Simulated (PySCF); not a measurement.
Si(Br)2(OH)2 (Br2H2O2Si), SMILES O[Si](O)(Br)Br. Atoms are numbered in the order given.

```xyz
7

O     -0.0781     1.3784     1.5868
Si     0.0000     0.0000     0.6886
O      0.0781    -1.3784     1.5868
Br    -1.8345     0.0058    -0.5580
Br     1.8345    -0.0058    -0.5580
H      0.7405     1.6624     2.0145
H     -0.7405    -1.6624     2.0145
```
Charge 0, spin multiplicity 1.

Geometry: B3LYP-D3(BJ)/def2-SVP. The structure was generated by enumeration, and PubChem lists no compound with its InChIKey, so it may never have been made. One conformer was computed; it need not be the lowest.

All values below come from PBE0/def2-TZVP run with PySCF.

ESP charges are fitted to the potential on shells at 1.4 to 2.0 van der Waals radii. Atomic charges (e):

```csv
atom,IAO,ESP fit,meta-Löwdin,Löwdin,Mulliken
O1,-0.79,-0.52,-0.74,-0.10,-0.48
Si2,1.31,0.23,1.24,-0.62,0.67
O3,-0.79,-0.52,-0.74,-0.10,-0.48
Br4,-0.25,-0.04,-0.25,0.22,-0.19
Br5,-0.25,-0.04,-0.25,0.22,-0.19
H6,0.39,0.45,0.37,0.19,0.34
H7,0.39,0.45,0.37,0.19,0.34
```

Q: Give the Mayer and Wiberg (Löwdin basis) orders of the bonds. (The exact figures need the calculation; the answer reports its results.)

A: 
```tsv
bond	Mayer	Wiberg
O1–Si2	1.27	1.70
Si2–O3	1.27	1.70
Si2–Br4	1.16	1.74
Si2–Br5	1.16	1.74
O1–H6	0.86	1.00
O3–H7	0.86	1.00
```
